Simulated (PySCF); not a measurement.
C₃H₆BN₃, SMILES CNB1N=CC=N1. Atoms are numbered in the order given.

```xyz
13

C     -0.3144     2.6010     0.0000
N      0.5949     1.4725     0.0000
B      0.2459     0.1338     0.0000
N     -1.1661    -0.3780     0.0000
C     -0.9925    -1.6444     0.0000
C      0.4909    -2.0193     0.0000
N      1.2450    -0.9871     0.0000
H     -0.1697     3.2350     0.8916
H     -0.1697     3.2350    -0.8916
H     -1.3458     2.2254     0.0000
H      1.5859     1.6993     0.0000
H     -1.8125    -2.3814     0.0000
H      0.8620    -3.0574     0.0000
```
Charge 0, spin multiplicity 1.

Coordinates come from a B3LYP-D3(BJ)/def2-SVP optimisation. The structure was generated by enumeration, and PubChem lists no compound with its InChIKey, so it may never have been made. The values are those of a single conformer.

Computed with PBE0/def2-TZVP (PySCF).

ESP charges are fitted to the potential on shells at 1.4 to 2.0 van der Waals radii. Atomic charges (e):

```tsv
atom	IAO	meta-Löwdin	ESP fit	Löwdin	Mulliken
C1	-0.31	-0.23	-0.16	…	-0.28
N2	-0.35	-0.26	-0.53	…	-0.24
B3	0.39	0.27	0.88	-0.81	0.17
N4	-0.40	-0.34	-0.56	…	-0.27
C5	0.01	0.02	0.02	-0.17	-0.03
C6	0.01	0.02	0.35	-0.17	-0.01
N7	-0.39	-0.34	-0.77	…	-0.26
H8	0.15	0.12	0.10	0.12	0.13
H9	0.15	0.12	0.10	0.12	0.13
H10	0.17	0.14	0.09	0.14	0.17
H11	0.29	0.25	0.33	0.21	0.24
H12	0.15	0.12	0.11	…	0.12
H13	0.15	0.12	0.04	…	0.12
```

Problem. Complete the blanks. (The exact figures need the calculation; the answer reports its results.)

Solution. 
- C1, Löwdin: -0.29
- N2, Löwdin: 0.20
- N4, Löwdin: 0.19
- N7, Löwdin: 0.20
- H12, Löwdin: 0.13
- H13, Löwdin: 0.13

Computed Mayer and Wiberg (Löwdin basis) orders of the bonds:
```
bond    Mayer  Wiberg
------  -----  ------
C1–N2    0.92    1.30
N2–B3    1.44    1.75
B3–N4    1.06    1.31
N4–C5    1.92    2.19
C5–C6    0.92    1.14
B3–N7    1.09    1.33
C6–N7    1.90    2.18
C1–H8    0.96    0.92
C1–H9    0.96    0.92
C1–H10   0.97    0.90
N2–H11   0.90    0.82
C5–H12   0.94    0.87
C6–H13   0.94    0.87
```
